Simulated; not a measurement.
Es2+, configuration [Rn] 5f11.

Method: scalar-relativistic Kohn-Sham, PBE, spin-polarised, spherical densities, point nucleus; open shells are filled with parallel spins first (spin-orbit coupling, left out, can overturn this in heavy ions); computed with a radial shooting solver on a logarithmic mesh with Libxc functionals.

Energy parts (eV):
| part | energy |
|---|---|
| total | -920571.26 |
| kinetic | 1124695.88 |
| electron-nucleus | -2368042.09 |
| Hartree | 337476.46 |
| exchange-correlation | -14701.51 |

Orbitals (lengths in bohr, moments of r in powers of bohr; <r^-3> diverges for s and p1/2; r(max) is where P^2 peaks):
| orbital | occ. | eigenvalue (eV) | <r^4> | <r^-3> | <r^2> | r(max) |
|---|---|---|---|---|---|---|
| 1s up | 1 | -139390.5 | 1.300e-07 | - | 0.0002103 | 0.007034 |
| 1s down | 1 | -139390.5 | 1.300e-07 | - | 0.0002103 | 0.007034 |
| 2s up | 1 | -26833.70 | 0.00001715 | - | 0.003113 | 0.04287 |
| 2s down | 1 | -26833.69 | 0.00001715 | - | 0.003113 | 0.04287 |
| 2p up | 3 | -21615.23 | 0.00001707 | 65430 | 0.002917 | 0.03757 |
| 2p down | 3 | -21615.21 | 0.00001707 | 65430 | 0.002917 | 0.03757 |
| 3s up | 1 | -6939.968 | 0.0006040 | - | 0.01999 | 0.1221 |
| 3s down | 1 | -6939.567 | 0.0006040 | - | 0.01999 | 0.1221 |
| 3p up | 3 | -5517.610 | 0.0007704 | 16340 | 0.02219 | 0.1269 |
| 3p down | 3 | -5517.181 | 0.0007704 | 16340 | 0.02219 | 0.1269 |
| 3d up | 5 | -4432.593 | 0.0006016 | 1685 | 0.01861 | 0.1042 |
| 3d down | 5 | -4432.255 | 0.0006016 | 1685 | 0.01861 | 0.1042 |
| 4s up | 1 | -1851.393 | 0.01176 | - | 0.09082 | 0.2709 |
| 4s down | 1 | -1851.138 | 0.01176 | - | 0.09082 | 0.2709 |
| 4p up | 3 | -1388.890 | 0.01710 | 4468 | 0.1086 | 0.2936 |
| 4p down | 3 | -1388.682 | 0.01709 | 4467 | 0.1086 | 0.2936 |
| 4d up | 5 | -975.6313 | 0.02104 | 426.0 | 0.1175 | 0.2961 |
| 4d down | 5 | -975.3974 | 0.02103 | 425.9 | 0.1174 | 0.2961 |
| 4f up | 7 | -555.0749 | 0.02165 | 97.98 | 0.1117 | 0.2536 |
| 4f down | 7 | -554.6947 | 0.02162 | 97.97 | 0.1117 | 0.2536 |
| 5s up | 1 | -434.5924 | 0.1938 | - | 0.3727 | 0.5526 |
| 5s down | 1 | -433.3924 | 0.1931 | - | 0.3720 | 0.5523 |
| 5p up | 3 | -287.2321 | 0.3302 | 1140 | 0.4820 | 0.6191 |
| 5p down | 3 | -285.6904 | 0.3289 | 1145 | 0.4809 | 0.6185 |
| 5d up | 5 | -146.7421 | 0.6417 | 90.95 | 0.6532 | 0.6911 |
| 5d down | 5 | -144.9471 | 0.6407 | 91.32 | 0.6521 | 0.6902 |
| 5f up | 7 | -19.7960 | 5.651 | 10.58 | 1.590 | 0.8473 |
| 5f down | 4 | -18.0921 | 6.411 | 10.41 | 1.660 | 0.8471 |
| 6s up | 1 | -73.4882 | 4.732 | - | 1.811 | 1.161 |
| 6s down | 1 | -71.9107 | 4.835 | - | 1.828 | 1.163 |
| 6p up | 3 | -39.5571 | 13.03 | 170.2 | 2.935 | 1.416 |
| 6p down | 3 | -38.4546 | 13.58 | 165.6 | 2.989 | 1.424 |
| 6d up | 0 | -13.2673 | 110.9 | 5.471 | 8.091 | 2.111 |
| 6d down | 0 | -12.8456 | 120.9 | 5.103 | 8.440 | 2.151 |
| 7s up | 0 | -15.6874 | 197.2 | - | 11.69 | 2.908 |
| 7s down | 0 | -15.4329 | 205.0 | - | 11.92 | 2.937 |

The highest occupied level is 5f down at -18.092 eV. Summed over all electrons, <r^2> = 53.29 bohr^2, which gives a Langevin (diamagnetic) susceptibility term of -42.2 x 10^-6 cm^3/mol. Spin moment in Bohr magnetons: 3. For comparison, the ionisation energy in NIST's Atomic Spectra Database is 22.7 eV (semi-empirical). In exact Kohn-Sham theory the highest level is minus the ionisation energy, but local and semilocal functionals leave it too shallow, through self-interaction and a potential that decays too fast; potentials with the right tail come closer.

The run behind this took 0.5 s on one thread (processor not recorded).
